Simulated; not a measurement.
A set of 12 reactions (ligand exchange), with CCSD(T)/CBS values in kJ/mol:

| reaction | ΔE |
| --- | --- |
| `BO[SiH]([SiH3])Cl` + `CNC` → `BN(C)C` + `O[SiH]([SiH3])Cl` | -30.5 |
| `O[BH][SbH2]` + NH₃ → `N[BH][SbH2]` + H₂O | -7.3 |
| `FCOC(F)[SiH3]` + `NB[SeH]` → `NB[Se][SiH3]` + `FCOCF` | -89.1 |
| `[AlH2]/[N]=C\[SiH3]` + H–F → `[F][AlH2]` + `N=C[SiH3]` | -106.4 |
| `[OH][AlH][CH2]F` + CH₃NH₂ → `C[NH][AlH][OH]` + `CF` | -114.8 |
| `C[Si]Cl` + CH₃OH → `CO[Si]C` + HCl | -1.1 |
| `C#[C][Ga]([F])[Cl]` + `O=C/C=C\O` → `[F][Ga-]1([Cl])[O]C=CC=[O+]1` + `C#C` | -130.8 |
| `C[CH2][Zn][F]` + `CC(C)(C)O` → `CC(C)(C)[O][Zn][F]` + `CC` | -49.1 |
| `[SiH3][N]([SiH3])[GeH]` + CH₃OH → `C[O][GeH]` + `[SiH3]N[SiH3]` | -2.1 |
| `C[O][AlH][GeH3]` + `CC(O)=S` → `CC(=S)[O][GeH3]` + `C[O][AlH2]` | 35.2 |
| `N#[C][AlH][OH]` + HCl → `N#[C][AlH][Cl]` + H₂O | -23.7 |
| `B[SiH]1BS1` + `[BH2][AlH][OH]` → `B[O][AlH][BH2]` + `B1[SiH2]S1` | -143.7 |

Program: an electronic-structure code. Geometries: PBE0-D4/def2-TZVP. ΔE: electronic, gas phase. CCSD(T)/CBS is the MP2 limit (def2-TZVPP, def2-QZVPP) plus CCSD(T) − MP2 in def2-TZVPP, frozen cores. This one scheme is used for every species. Double bonds are as drawn, so ΔE can hold a change between cis and trans. Functionals use def2-TZVPP. B3LYP here is the variant with VWN-RPA as its local correlation; programs differ in this. Elements past krypton have def2 core potentials. For Ga, Ge, Sb, Se outer-core shells are correlated without core-valence functions, which leaves a few kJ/mol of doubt a bond. Scalar relativity is left out up to krypton. One conformer a species, not always the lowest.

**Question.** Give the mean, mean absolute and largest difference (level minus CCSD(T)/CBS, kJ/mol) for: PBE-D4, r2SCAN-D4, PBE0-D4, ωB97X-V, ωB97M-V, r2SCAN, PBE0, B3LYP, HF/def2-TZVPP, MP2/def2-TZVPP, SCS-MP2/def2-TZVPP, CCSD(T)/def2-TZVPP, HF/def2-QZVPP, MP2/def2-QZVPP. (Estimate.)

**Answer.** Computed: 
```csv
level,mean,mean absolute,largest
PBE-D4,6.7,8.7,19.3
r2SCAN-D4,1.4,3.2,-8.5
PBE0-D4,4.0,5.4,13.4
ωB97X-V,-0.2,4.1,-10.5
ωB97M-V,0.8,3.6,-7.9
r2SCAN,1.7,3.6,-9.8
PBE0,4.8,6.7,16.2
B3LYP,2.1,6.7,-18.9
HF/def2-TZVPP,-6.4,12.3,-27.9
MP2/def2-TZVPP,-1.6,3.5,-8.8
SCS-MP2/def2-TZVPP,-2.5,4.4,-13.8
CCSD(T)/def2-TZVPP,-0.3,2.1,5.0
HF/def2-QZVPP,-7.2,13.3,-28.0
MP2/def2-QZVPP,-1.7,3.1,-8.1
```

The largest T1 diagnostic in the set is 0.020, for `B[SiH]1BS1` (customary mark 0.02).

CCSD(T)/CBS is a level of theory with its own doubt, and the functionals carry their triple-zeta basis error, so these figures describe this set and don't rank the functionals.

Wall times of runs on species here (2 to 16 atoms): PBE-D4/def2-TZVPP single point (45 runs), 0.2 to 15 s each on 2 to 4 threads, plus one NVIDIA H100 GPU for 2 of the runs; wB97X-V/def2-TZVPP single point (45 runs), 0.4 to 31 s each on 2 to 4 threads, plus one NVIDIA H100 GPU for 2 of the runs; MP2/def2-QZVPP single point (32 runs), 4.7 to 69 s each on 2 to 4 threads, plus one NVIDIA H100 GPU for one of the runs; PBE0-D4/def2-TZVP vibrational analysis (40 runs), 0.8 s to 5 min each on 2 to 4 threads, plus one NVIDIA H100 GPU for 2 of the runs. They ran on various AMD EPYC, Arm Neoverse and Intel Xeon processors (where recorded). Some hosts and some GPUs were shared with other jobs. The program was a development build.
